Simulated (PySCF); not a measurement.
# Structure elucidation problem

The spectra below were simulated for a compound C2H13O2PSi3.

1H NMR (500 MHz, computed): δ 5.38 (m, 1H), 5.22 (s, 3H), 5.19 (m, 1H), 1.01 (m, 2H), 0.51 (m, 3H), 0.29 (m, 3H).

13C{1H} NMR (computed): δ 7.8 (CH3), 2.1 (CH3).

Calculated, not measured (PySCF): NMR shieldings at PBE0/pcSseg-1/GIAO, coordinates at the GFN2-xTB level. One conformer, no solvent model, relativity neglected, rapidly exchanging positions averaged.

Chemical shifts δ = σref − σ; TMS for 1H (σref 31.72) and 13C (σref 186.93), all at this level.

Q: Choose the structure that fits.
A. C[SiH2]O[Si@@](C)(P)O[SiH3]
B. CO[SiH](OC)P([SiH3])[SiH3]
C. CO[Si@@H](O[SiH3])[Si@@H](C)P
D. C[C@@H]([SiH3])O[Si@@H](P)O[SiH3]

A: A. 

1. 2 carbon signals for 2 carbons: no two carbons are equivalent.
2. Carbon types of the structure: 2 × CH3, leaving 7 H on heteroatoms.
3. δC 7.8, 2.1: methyl carbon bonded to Si; an electropositive neighbour leaves it electron-rich and shielded.
4. δH 5.38, 5.19: hydrogen on a silicon bonded to C, O.
5. δH 5.22: hydrogen on a silicon bonded to O.
6. δH 1.01: hydrogen on a phosphorus bonded to Si.
7. δH 0.51, 0.29: hydrogen on a methyl carbon bonded to Si; an electropositive neighbour shields it, as in TMS itself.

The others: C[C@@H]([SiH3])O[Si@@H](P)O[SiH3] has carbons computed at 62.9, 24.3, with a different DEPT pattern; CO[SiH](OC)P([SiH3])[SiH3] would give 1 carbon signal, not 2; CO[Si@@H](O[SiH3])[Si@@H](C)P has carbons computed at 52.1, -1.5.

Splittings by 31P in the carbon and heteronuclear signals aren't shown, as no couplings were computed. Shifts are as computed. Against solution values, carbons near 30 ppm lie about +3 ppm off and those near 130 ppm about +5 ppm. Of 1211 compounds with measured shifts, 218 miss one by over three times the rms of a fit or turn the order of signals round; such compounds aren't used in these exercises. Multiplicities follow the n + 1 count of equivalent neighbours, as no J values were calculated; m marks all less simple cases, F and P coupling included.

Timing: 4 timed runs behind this (PBE0/pcSseg-1 NMR shielding; inputs of 21 atoms) took 46 s to 2.5 min of wall time each, on one thread of various Arm Neoverse and Intel Xeon processors. The hosts were shared, so the times are rough.
